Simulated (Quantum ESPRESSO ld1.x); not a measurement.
Pa76+, configuration [Ne] 3s2 3p3. Calculated with ld1.x of Quantum ESPRESSO 7.5: scalar-relativistic Kohn-Sham, LDA (Slater exchange, VWN5 correlation), spin-polarised, spherical densities, point nucleus; open shells are filled with parallel spins first. Some entries of the table are withheld. Estimate them.

orbital  occ.  eigenvalue (hartree)  <r^2> (bohr^2)
1s up       1              -4410.34       0.0002695
1s down     1              -4409.74       0.0002695
2s up       1              -1021.65        0.003957
2s down     1              -1021.14        0.003954
2p up       3              -894.202        0.003492
2p down     3              -893.579        0.003490
3s up       1              -410.263             (1)
3s down     1              -408.646             (2)
3p up       3              -373.525         0.02319
3p down     0              -371.917         0.02323

Answer. 
(1) 3s up <r^2> (bohr^2): 0.02258
(2) 3s down <r^2> (bohr^2): 0.02261

Timing: the calculation behind this took 0.59 s of wall time on one thread (processor not recorded).
